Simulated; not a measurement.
**Nudged elastic band run: CH8AsB**

input.yaml

```yaml
crystal:
  periodic: [false, false, false]
  atoms:
    - { symbol: B, position_ang: [0.868771, -0.675202, -0.640402] }
    - { symbol: C, position_ang: [1.09505, -0.733459, 0.906728] }
    - { symbol: H, position_ang: [1.474167, 0.123253, -1.330888] }
    - { symbol: H, position_ang: [0.183526, -1.508322, -1.202557] }
    - { symbol: H, position_ang: [-0.851983, 0.88482, -1.169563] }
    - { symbol: As, position_ang: [-2.173941, 1.626755, -0.840881] }
    - { symbol: H, position_ang: [1.964761, -1.43475, 1.004642] }
    - { symbol: H, position_ang: [0.273458, -1.193717, 1.491414] }
    - { symbol: H, position_ang: [1.418194, 0.215077, 1.38019] }
    - { symbol: H, position_ang: [-1.551213, 2.267569, 0.421294] }
    - { symbol: H, position_ang: [-2.700888, 0.427878, -0.019878] }
magnetization:
  spin_polarized: true
basis:
  gaussian: { orbitals: def2-SVP }
hamiltonian:
  xc: blyp
neb:
  order_check: false
  images: 5
  f_tol: 0.03
  max_iterations: 60
  final_atoms:
    - { symbol: B, position_ang: [-0.39937018, 0.20557858, -1.92886465] }
    - { symbol: C, position_ang: [1.31762175, -0.8298038, 1.82587597] }
    - { symbol: H, position_ang: [0.67137471, 0.74165585, -2.10591867] }
    - { symbol: H, position_ang: [-0.51948814, -0.98900226, -2.0830222] }
    - { symbol: H, position_ang: [0.43221342, -0.27085919, 1.46650037] }
    - { symbol: As, position_ang: [-2.04061303, 1.33747368, -1.67664703] }
    - { symbol: H, position_ang: [1.80602728, -1.33780951, 0.97269031] }
    - { symbol: H, position_ang: [0.99900825, -1.58343287, 2.57083477] }
    - { symbol: H, position_ang: [2.0315084, -0.12591558, 2.29415145] }
    - { symbol: H, position_ang: [-1.49891895, 2.37195039, -0.68077442] }
    - { symbol: H, position_ang: [-2.7994615, 0.4800667, -0.6547269] }
  initial_path:
    images:
      - { positions_ang: [[0.868771, -0.675202, -0.640402], [1.09505, -0.733459, 0.906728], [1.474167, 0.123253, -1.330888], [0.183526, -1.508322, -1.202557], [-0.851983, 0.88482, -1.169563], [-2.173941, 1.626755, -0.840881], [1.964761, -1.43475, 1.004642], [0.273458, -1.193717, 1.491414], [1.418194, 0.215077, 1.38019], [-1.551213, 2.267569, 0.421294], [-2.700888, 0.427878, -0.019878]] }
      - { positions_ang: [[0.70104749, -0.54267933, -0.73756277], [0.99879133, -0.65512412, 0.8905903], [1.39764524, 0.18125496, -1.37319036], [0.11900517, -1.44059069, -1.2559212], [-0.61865943, 0.64935811, -0.74931481], [-1.95816673, 1.46778296, -0.878816], [1.84045215, -1.36765391, 0.91007326], [0.20322848, -1.10836055, 1.50145844], [1.36163536, 0.26896896, 1.36270824], [-1.4424708, 2.17198964, 0.37465554], [-2.60260627, 0.37495595, -0.04458163]] }
      - { positions_ang: [[0.53332399, -0.41015665, -0.83472355], [0.90253265, -0.57678924, 0.8744526], [1.32112348, 0.23925691, -1.41549273], [0.05448434, -1.37285938, -1.30928541], [-0.38533586, 0.41389623, -0.32906663], [-1.74239247, 1.30881092, -0.916751], [1.71614331, -1.30055781, 0.81550452], [0.13299896, -1.02300409, 1.51150289], [1.30507673, 0.32286093, 1.34522648], [-1.33372859, 2.07641028, 0.32801708], [-2.50432454, 0.3220339, -0.06928525]] }
      - { positions_ang: [[0.36560048, -0.27763398, -0.93188432], [0.80627398, -0.49845436, 0.85831489], [1.24460172, 0.29725887, -1.45779509], [-0.01003649, -1.30512806, -1.36264961], [-0.15201228, 0.17843434, 0.09118156], [-1.5266182, 1.14983887, -0.95468599], [1.59183446, -1.23346172, 0.72093578], [0.06276945, -0.93764764, 1.52154733], [1.24851809, 0.37675289, 1.32774472], [-1.22498639, 1.98083092, 0.28137861], [-2.40604282, 0.26911186, -0.09398888]] }
      - { positions_ang: [[0.11061026, -0.11656313, -1.2642111], [0.97672323, -0.60890417, 1.18083525], [1.05352605, 0.4453912, -1.67383628], [-0.1798537, -1.1997528, -1.6027738], [0.04272962, 0.02866983, 0.54962116], [-1.69794981, 1.21238381, -1.19533967], [1.66323207, -1.26824432, 0.80485395], [0.37484905, -1.15290938, 1.87130981], [1.50951486, 0.20919673, 1.64988029], [-1.31629724, 2.11120408, -0.03933907], [-2.53718238, 0.33943014, -0.28090155]] }
      - { positions_ang: [[-0.14437996, 0.04450773, -1.59653787], [1.14717249, -0.71935398, 1.50335561], [0.86245038, 0.59352353, -1.88987747], [-0.34967092, -1.09437753, -1.842898], [0.23747152, -0.12109468, 1.00806076], [-1.86928142, 1.27492875, -1.43599335], [1.73462967, -1.30302692, 0.88877213], [0.68692865, -1.36817112, 2.22107229], [1.77051163, 0.04164058, 1.97201587], [-1.40760809, 2.24157724, -0.36005675], [-2.66832194, 0.40974842, -0.46781422]] }
      - { positions_ang: [[-0.39937018, 0.20557858, -1.92886465], [1.31762175, -0.8298038, 1.82587597], [0.67137471, 0.74165585, -2.10591867], [-0.51948814, -0.98900226, -2.0830222], [0.43221342, -0.27085919, 1.46650037], [-2.04061303, 1.33747368, -1.67664703], [1.80602728, -1.33780951, 0.97269031], [0.99900825, -1.58343287, 2.57083477], [2.0315084, -0.12591558, 2.29415145], [-1.49891895, 2.37195039, -0.68077442], [-2.7994615, 0.4800667, -0.6547269]] }
```

Command:

```bash
$ dft run input.yaml --threads 4 --pin off --max-ram 5120MiB --backend cpu --events-out ev --progress --plain --runs-dir out
```

Output, in part (warnings, iteration lines, the closing report on the highest movable image, with atoms numbered from 0):

```
NEB end point (image 0): max|allowed force component| = 2.517e-2 eV/Å (the criterion of neb.relax_end_points is 1.000e-2)
NEB end point (image 6): max|allowed force component| = 1.439e-2 eV/Å (the criterion of neb.relax_end_points is 1.000e-2)
NEB iter   1: max|band force component| = 3.494e0 eV/Å  barrier→ = 0.9431 eV  barrier← = 1.0808 eV  Δτ_max = 0.2000 Å  (204 SCF iters)
NEB iter   2: max|band force component| = 1.559e0 eV/Å  barrier→ = 0.7615 eV  barrier← = 0.8992 eV  Δτ_max = 0.1940 Å  (156 SCF iters)
NEB iter   3: max|band force component| = 2.255e0 eV/Å  barrier→ = 0.7058 eV  barrier← = 0.8435 eV  Δτ_max = 0.0994 Å  (158 SCF iters)
NEB iter   4: max|band force component| = 9.428e-1 eV/Å  barrier→ = 0.4187 eV  barrier← = 0.5564 eV  Δτ_max = 0.1110 Å  (147 SCF iters)
NEB iter   5: max|band force component| = 5.433e-1 eV/Å  barrier→ = 0.3161 eV  barrier← = 0.4538 eV  Δτ_max = 0.1144 Å  (150 SCF iters)
NEB iter   6: max|band force component| = 5.780e-1 eV/Å  barrier→ = 0.2873 eV  barrier← = 0.4250 eV  CI = image 3  Δτ_max = 0.1998 Å  (150 SCF iters)
NEB iter   7: max|band force component| = 4.878e-1 eV/Å  barrier→ = 0.5349 eV  barrier← = 0.6727 eV  CI = image 3  Δτ_max = 0.1402 Å  (155 SCF iters)
NEB iter   8: max|band force component| = 1.160e0 eV/Å  barrier→ = 0.7631 eV  barrier← = 0.9008 eV  CI = image 3  Δτ_max = 0.0683 Å  (149 SCF iters)
NEB iter   9: max|band force component| = 7.616e-1 eV/Å  barrier→ = 0.7377 eV  barrier← = 0.8754 eV  CI = image 3  Δτ_max = 0.1072 Å  (143 SCF iters)
NEB iter  10: max|band force component| = 1.796e-1 eV/Å  barrier→ = 0.6943 eV  barrier← = 0.8321 eV  CI = image 3  Δτ_max = 0.0587 Å  (148 SCF iters)
NEB iter  11: max|band force component| = 1.289e-1 eV/Å  barrier→ = 0.6917 eV  barrier← = 0.8294 eV  CI = image 3  Δτ_max = 0.0297 Å  (144 SCF iters)
NEB iter  12: max|band force component| = 6.552e-2 eV/Å  barrier→ = 0.6884 eV  barrier← = 0.8261 eV  CI = image 3  Δτ_max = 0.1365 Å  (141 SCF iters)
NEB iter  13: max|band force component| = 3.622e-1 eV/Å  barrier→ = 0.6875 eV  barrier← = 0.8252 eV  CI = image 3  Δτ_max = 0.0508 Å  (147 SCF iters)
NEB iter  14: max|band force component| = 4.318e-2 eV/Å  barrier→ = 0.6867 eV  barrier← = 0.8244 eV  CI = image 3  Δτ_max = 0.0430 Å  (149 SCF iters)
NEB iter  15: max|band force component| = 6.120e-2 eV/Å  barrier→ = 0.6861 eV  barrier← = 0.8238 eV  CI = image 3  Δτ_max = 0.0216 Å  (138 SCF iters)
NEB iter  16: max|band force component| = 5.736e-2 eV/Å  barrier→ = 0.6857 eV  barrier← = 0.8234 eV  CI = image 3  Δτ_max = 0.0216 Å  (151 SCF iters)
NEB iter  17: max|band force component| = 3.015e-2 eV/Å  barrier→ = 0.6855 eV  barrier← = 0.8232 eV  CI = image 3  Δτ_max = 0.0216 Å  (147 SCF iters)
NEB iter  18: max|band force component| = 2.303e-2 eV/Å  barrier→ = 0.6854 eV  barrier← = 0.8231 eV  CI = image 3  Δτ_max = 0.0000 Å  (280 SCF iters)
Total energy: -62674.10723074 eV, -2303.2309586939 hartree
Atom 0 at     0.293196    -0.231112    -0.825162 Å, force    -0.001663    -0.005035    -0.005785 eV/Å
Atom 1 at     0.864050    -0.573103     0.870826 Å, force    -0.004668     0.008049    -0.002203 eV/Å
Atom 2 at     1.158296     0.441273    -1.340467 Å, force    -0.000214     0.004840     0.005165 eV/Å
Atom 3 at    -0.049799    -1.297916    -1.284005 Å, force    -0.004434     0.000678     0.003519 eV/Å
Atom 4 at    -0.236018     0.170288     0.269335 Å, force    -0.003552     0.006120    -0.000922 eV/Å
Atom 5 at    -1.517932     1.019799    -1.067119 Å, force     0.002061    -0.000707    -0.009792 eV/Å
Atom 6 at     1.727806    -1.188806     0.560668 Å, force     0.007595    -0.003981     0.003301 eV/Å
Atom 7 at     0.191489    -1.187983     1.497773 Å, force    -0.002007    -0.008592     0.001626 eV/Å
Atom 8 at     1.230640     0.298102     1.445529 Å, force     0.005190     0.001119    -0.001786 eV/Å
Atom 9 at    -1.196481     2.185595    -0.097131 Å, force    -0.001342    -0.005034     0.003763 eV/Å
Atom 10 at    -2.465346     0.363765    -0.030149 Å, force     0.003033     0.002542     0.003114 eV/Å
Dipole moment:     0.065114    -0.032563     0.392141 e Å
```

The run converged. A vibrational analysis at the climbing image gives one clearly imaginary mode, 806i cm⁻¹: a first-order saddle point. The orbitals stay closed-shell, which can raise the energy where a bond breaks towards radicals; this wasn't checked here.

Final band (atoms are numbered from 1 in the order of the input):

```json
{"image": "0", "path coordinate (Å)": "0.00", "energy (kJ/mol)": "0.0", "B1–C2 (Å)": "1.56", "H5–As6 (Å)": "1.55", "B1–As6 (Å)": "3.82"}
{"image": "1", "path coordinate (Å)": "0.92", "energy (kJ/mol)": "2.6", "B1–C2 (Å)": "1.57", "H5–As6 (Å)": "1.56", "B1–As6 (Å)": "3.43"}
{"image": "2", "path coordinate (Å)": "1.84", "energy (kJ/mol)": "14.5", "B1–C2 (Å)": "1.60", "H5–As6 (Å)": "1.59", "B1–As6 (Å)": "2.75"}
{"image": "3", "path coordinate (Å)": "2.77", "energy (kJ/mol)": "66.1", "B1–C2 (Å)": "1.82", "H5–As6 (Å)": "2.04", "B1–As6 (Å)": "2.21"}
{"image": "4", "path coordinate (Å)": "3.98", "energy (kJ/mol)": "-2.6", "B1–C2 (Å)": "2.79", "H5–As6 (Å)": "2.88", "B1–As6 (Å)": "2.04"}
{"image": "5", "path coordinate (Å)": "5.20", "energy (kJ/mol)": "-12.5", "B1–C2 (Å)": "3.53", "H5–As6 (Å)": "3.55", "B1–As6 (Å)": "2.01"}
{"image": "6", "path coordinate (Å)": "6.42", "energy (kJ/mol)": "-13.3", "B1–C2 (Å)": "4.26", "H5–As6 (Å)": "4.31", "B1–As6 (Å)": "2.01"}
```

The run took 3.4 min on 4 threads of Arm Neoverse N1 (shared host), peak memory 0.17 GiB.
